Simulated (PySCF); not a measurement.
Basis and Hamiltonian dependence of the excitation energy of At²⁺

At²⁺ [Xe] 4f14 5d10 6s2 6p3 (4S) → At²⁺ [Xe] 4f14 5d10 6s2 6p2 6d1 (high-spin determinant). Calculated with PySCF 2.14 from differences of total energies of unrestricted determinants, without spin-orbit coupling. Values in eV.

```csv
basis,Hamiltonian,functions,UHF,LDA,PBE0,MP2 (valence),CCSD(T) (valence)
aug-cc-pVTZ-PP with ECP60MDF,ECP,55,14.294,13.589,13.758,14.102,13.577
aug-cc-pVTZ-DK3,spin-free X2C,84,14.350,13.627,13.793,14.160,13.651
def2-QZVPPD with the def2 core potential (60 electrons),ECP,91,14.297,13.583,13.757,14.115,13.513
aug-cc-pVQZ-PP with ECP60MDF,ECP,92,14.291,13.580,13.754,14.096,13.477
aug-cc-pwCVTZ-PP with ECP60MDF,ECP,96,14.287,13.575,13.747,14.109,13.519
"x2c-TZVPPall with one added diffuse shell each of s, p, d, f type",spin-free X2C,99,14.370,13.660,13.826,14.202,13.711
"aug-cc-pVQZ-PP with one added diffuse shell each of s, p, d, f, g type with ECP60MDF",ECP,117,14.290,13.580,13.753,14.094,n/a
"aug-cc-pwCVTZ-DK3 with one added diffuse shell each of s, d, f type",spin-free X2C,138,14.333,n/a,n/a,n/a,n/a
```

Frozen in the all-electron rows: valence: [Xe] 4f14 5d10; with a core potential, the same shells as far as they lie outside it.

One determinant mixes LS terms of the configuration, so the numbers do not refer to single terms. Spin-orbit coupling is strong in these open shells (close to jj coupling), so the scalar numbers refer to model states.
